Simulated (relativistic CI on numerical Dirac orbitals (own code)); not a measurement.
Sensitivity of the levels of Am⁵⁰⁺ to α

Calculated at this level of theory: Dirac-Coulomb-Breit CI, orbitals from a KLI potential per configuration, derivatives by finite differences, unscaled Slater integrals, QED left out (own radial code, finite nucleus).

Configuration list (outside the closed core [Ar] 3d10): 4s2 4p6 4d9, 4s2 4p6 4d8 4f, 4s2 4p5 4d10, 4s2 4p5 4d9 4f, 4s 4p6 4d10, 4s 4p6 4d9 4f, 4s2 4p4 4d10 4f, 4s2 4p6 4d8 5s. Levels of other configurations are missing.

With x = (α/α₀)² − 1 an excitation energy changes as ω = ω₀ + qx; K = 2q/ω₀ is the relative enhancement. Terms are leading LS components, so labels can repeat.

Lowest level 4s2 4p6 4d9 2D_5/2.

```tsv
Level	ω₀ (cm⁻¹)	q (cm⁻¹)	K
4s2 4p6 4d9 2D_3/2	522710	540500	2.07
4s2 4p6 4d8 4f 2F°_5/2	2362826	17460	0.0148
4s2 4p6 4d8 4f 4P°_3/2	2377873	36980	0.0311
4s2 4p6 4d8 4f 4F°_7/2	2385617	25900	0.0217
4s2 4p6 4d8 4f 2I°_13/2	2412800	11070	0.00918
4s2 4p6 4d8 4f 4G°_9/2	2422849	20240	0.0167
4s2 4p6 4d8 4f 2F°_5/2	2423004	28080	0.0232
4s2 4p6 4d8 4f 4H°_11/2	2439862	18290	0.015
4s2 4p6 4d8 4f 2G°_7/2	2461946	24340	0.0198
4s2 4p6 4d8 4f 2D°_3/2	2468552	24020	0.0195
4s2 4p6 4d8 4f 2H°_9/2	2491963	20530	0.0165
4s2 4p6 4d8 4f 2P°_1/2	2499111	17940	0.0144
4s2 4p6 4d8 4f 4I°_15/2	2539733	154700	0.122
```

At this charge energies of transitions that change n are usually good to better than 1 %, and those within a shell (Δn = 0) to a few per cent.
